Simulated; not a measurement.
**A relaxation, step by step**

C2H7AlOS, closed shell, PBE0-D4/def2-TZVP. Settings:

```yaml
hamiltonian: {xc: pbe0, dispersion: d4}
relax: {f_tol: 0.005, max_steps: 200}
```

Start, a step off a saddle point along its unstable mode:

```
atom    x (Å)    y (Å)    z (Å)
 Al1  -1.0148  -0.0411   0.2700
  O2   0.0948   0.7134  -0.8489
  C3   1.4561   1.0262  -0.7978
  S4  -2.1096   1.7798   0.2425
  H5  -0.9969   1.6604  -0.5126
  C6  -0.7911  -1.8498   0.9253
  H7   1.6804   1.7101   0.0190
  H8   2.0633   0.1222  -0.6871
  H9   1.7541   1.5188  -1.7375
 H10  -1.5778  -2.2020   1.5880
 H11  -0.7206  -2.5320   0.0768
 H12   0.1623  -1.9060   1.4625
```

```tsv
step	energy less the last (meV)	largest force component (eV/Å)
1	1180.4	2.068
3	575.6	1.361
5	221.7	0.679
7	96.5	0.383
9	38.2	0.327
11	10.9	0.143
13	1.9	0.014
15	0.9	0.064
17	0.4	0.025
19	0.2	0.025
21	0.1	0.012
23	0.1	0.010
25	0.1	0.015
27	0.0	0.002
29	0.0	0.006
31	0.0	0.005
```

Step 27, positions (Å) and forces (eV/Å):

| atom | x | y | z | Fx | Fy | Fz |
| --- | --- | --- | --- | --- | --- | --- |
| Al1 | -0.873 | 0.163 | 0.188 | -0.001 | -0.002 | 0.002 |
| O2 | 0.381 | 1.059 | -0.499 | 0.001 | 0.002 | -0.001 |
| C3 | 1.725 | 0.806 | -0.783 | 0.000 | 0.000 | -0.001 |
| S4 | -2.782 | 1.207 | 0.340 | 0.000 | 0.001 | 0.000 |
| H5 | -2.277 | 2.320 | -0.219 | 0.000 | 0.001 | 0.000 |
| C6 | -0.659 | -1.666 | 0.802 | 0.000 | -0.002 | 0.001 |
| H7 | 2.364 | 1.524 | -0.258 | 0.000 | 0.000 | 0.000 |
| H8 | 2.039 | -0.204 | -0.488 | -0.001 | 0.000 | 0.000 |
| H9 | 1.911 | 0.915 | -1.857 | 0.000 | 0.000 | 0.000 |
| H10 | -1.573 | -2.045 | 1.265 | 0.002 | 0.000 | -0.001 |
| H11 | -0.404 | -2.333 | -0.027 | 0.000 | 0.001 | 0.002 |
| H12 | 0.148 | -1.746 | 1.537 | -0.002 | 0.000 | -0.001 |

Last step (31):

Al1  (-0.873, 0.163, 0.189)
O2  (0.380, 1.059, -0.501)
C3  (1.723, 0.804, -0.788)
S4  (-2.781, 1.210, 0.344)
H5  (-2.274, 2.323, -0.215)
C6  (-0.657, -1.665, 0.805)
H7  (2.365, 1.513, -0.255)
H8  (2.032, -0.211, -0.504)
H9  (1.909, 0.924, -1.861)
H10  (-1.580, -2.055, 1.241)
H11  (-0.371, -2.327, -0.018)
H12  (0.129, -1.737, 1.562)
(Å)

Hardware: 8 CPU threads of a Oxide Virtual Turin-like, shared host. Wall time 58 s; peak host memory 0.64 GiB.
